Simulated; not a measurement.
An input meant for RhCl diphenylporphyrin (C32H20ClN4Rh) (charge 0, singlet; atoms displaced at random, 0.03 Å in each coordinate).

```yaml
crystal:
  periodic: [false, false, false]
  atoms:
    - {symbol: C, position_ang: [6.717525, -3.888997, -0.062954]}
    - {symbol: C, position_ang: [6.149654, -3.590766, -1.274173]}
    - {symbol: C, position_ang: [4.874952, -2.790649, -1.277055]}
    - {symbol: C, position_ang: [4.326116, -2.439275, -0.065011]}
    - {symbol: C, position_ang: [4.907940, -2.888436, 1.238346]}
    - {symbol: C, position_ang: [6.087569, -3.515042, 1.205334]}
    - {symbol: C, position_ang: [3.036392, -1.742878, -0.061492]}
    - {symbol: C, position_ang: [3.102282, -0.288621, -0.043355]}
    - {symbol: C, position_ang: [4.210199, 0.441804, -0.067274]}
    - {symbol: C, position_ang: [3.935508, 1.792973, -0.054147]}
    - {symbol: C, position_ang: [2.517423, 1.811740, -0.024216]}
    - {symbol: N, position_ang: [1.934593, 0.569271, -0.077590]}
    - {symbol: C, position_ang: [1.711617, 2.949538, -0.006256]}
    - {symbol: C, position_ang: [0.309589, 3.029602, -0.064683]}
    - {symbol: C, position_ang: [-0.427554, 4.279379, -0.070955]}
    - {symbol: C, position_ang: [-1.790629, 3.909666, -0.037758]}
    - {symbol: C, position_ang: [-1.804825, 2.494513, -0.061862]}
    - {symbol: N, position_ang: [-0.548496, 1.971772, -0.125945]}
    - {symbol: C, position_ang: [-2.986582, 1.720756, -0.065789]}
    - {symbol: C, position_ang: [-4.298311, 2.513291, -0.082362]}
    - {symbol: C, position_ang: [-4.898356, 2.860881, 1.209495]}
    - {symbol: C, position_ang: [-6.138596, 3.514992, 1.229830]}
    - {symbol: C, position_ang: [-6.733544, 3.860448, 0.021243]}
    - {symbol: C, position_ang: [-6.147025, 3.597801, -1.215480]}
    - {symbol: C, position_ang: [-4.897434, 2.820742, -1.244467]}
    - {symbol: C, position_ang: [-3.012163, 0.343020, -0.100114]}
    - {symbol: C, position_ang: [-4.282288, -0.427329, -0.064152]}
    - {symbol: C, position_ang: [-3.892223, -1.737218, -0.000655]}
    - {symbol: C, position_ang: [-2.458575, -1.798314, -0.045185]}
    - {symbol: N, position_ang: [-2.004072, -0.503631, -0.109284]}
    - {symbol: C, position_ang: [-1.731992, -2.939138, -0.020765]}
    - {symbol: C, position_ang: [-0.328182, -3.046849, -0.042262]}
    - {symbol: C, position_ang: [0.480957, -4.242375, -0.011222]}
    - {symbol: C, position_ang: [1.742973, -3.882691, -0.030274]}
    - {symbol: C, position_ang: [1.798198, -2.433661, -0.081778]}
    - {symbol: N, position_ang: [0.523192, -1.972780, -0.118030]}
    - {symbol: H, position_ang: [7.710149, -4.500261, -0.068633]}
    - {symbol: H, position_ang: [6.618568, -3.797732, -2.170242]}
    - {symbol: H, position_ang: [4.450902, -2.550461, -2.163881]}
    - {symbol: H, position_ang: [4.442960, -2.585668, 2.112666]}
    - {symbol: H, position_ang: [6.619670, -3.812601, 2.110659]}
    - {symbol: H, position_ang: [5.332048, 0.031184, -0.035168]}
    - {symbol: H, position_ang: [4.588839, 2.641430, -0.038578]}
    - {symbol: H, position_ang: [2.208382, 3.897436, -0.004694]}
    - {symbol: H, position_ang: [0.004447, 5.324297, -0.029885]}
    - {symbol: H, position_ang: [-2.646457, 4.605920, -0.063145]}
    - {symbol: H, position_ang: [-4.445058, 2.589066, 2.072386]}
    - {symbol: H, position_ang: [-6.664079, 3.756990, 2.119767]}
    - {symbol: H, position_ang: [-7.676966, 4.495139, -0.010884]}
    - {symbol: H, position_ang: [-6.645937, 3.834622, -2.222818]}
    - {symbol: H, position_ang: [-4.506015, 2.545818, -2.181558]}
    - {symbol: H, position_ang: [-5.266381, -0.034166, -0.029811]}
    - {symbol: H, position_ang: [-4.582968, -2.700426, -0.045223]}
    - {symbol: H, position_ang: [-2.240268, -3.898820, -0.105148]}
    - {symbol: H, position_ang: [-0.024650, -5.301418, -0.001007]}
    - {symbol: H, position_ang: [2.636716, -4.588436, -0.098028]}
    - {symbol: Rh, position_ang: [0.018777, 0.030324, -0.009654]}
    - {symbol: Cl, position_ang: [0.047628, -0.050158, 2.318186]}
basis:
  gaussian: {orbitals: def2-TZVP, fitting: {mean_field: def2-universal-jkfit}, final_grid: {core_spheres: 8, valence_spheres: 7, degree: 23}, nuclear_model: gaussian}
total_charge: 1
magnetization: {spin_polarized: true, initial_magnetization: 5}
hamiltonian: {xc: {name: SPW92}}
scf: {omitted_lower_state_checks: [starts]}
```

```sh
$ dft run in.yaml --threads 4 --pin off --events-out ev --progress --plain --max-ram 46080MiB --backend cuda --devices 0, --max-vram 37GiB
```

Output, abridged:

```
Functional definition: SPW92
3451 factors; integrals over basis functions are off by at most 1.1e0 eV
mean field evaluation 1: about -54492.2659 eV, gradient 1.4e2 eV
mean field evaluation 2: about -52353.6335 eV, gradient 6.3e2 eV
mean field evaluation 4: about -54322.9138 eV, gradient 1.8e2 eV
mean field evaluation 8: about -54608.3468 eV, gradient 2.4e0 eV
mean field evaluation 16: about -54610.2209 eV, gradient 1.5e-1 eV
mean field evaluation 32: about -54610.2221 eV, gradient 2.6e-6 eV
mean field -54610.22210250 eV, -2006.8886461289 hartree, gradient 2.6e-6 eV, S^2 8.759203; 0 other end points of the search recorded, 0 dependent functions left out
reference -54610.22221110 eV, -2006.8886501200 hartree; 139, 134 occupied and 1174, 1179 virtual orbitals, 3451 factors
Total energy: -54610.22221110 eV, -2006.8886501200 hartree
Checks for a lower state left out: starts
```

In this input the spin is set far too high (5 unpaired electrons typed, 0 in the singlet as meant). Self-consistency was reached. The result belongs to that input, not to the species as meant.

In the def2 sets Rh takes a core potential; there is no spin–orbit coupling.

Time and hardware: the run behind this (58 atoms in its input) took 20 s of wall time on one NVIDIA H100 GPU, with 4 threads of AMD EPYC 7R13. The host and GPU were shared, and the program was a development build.
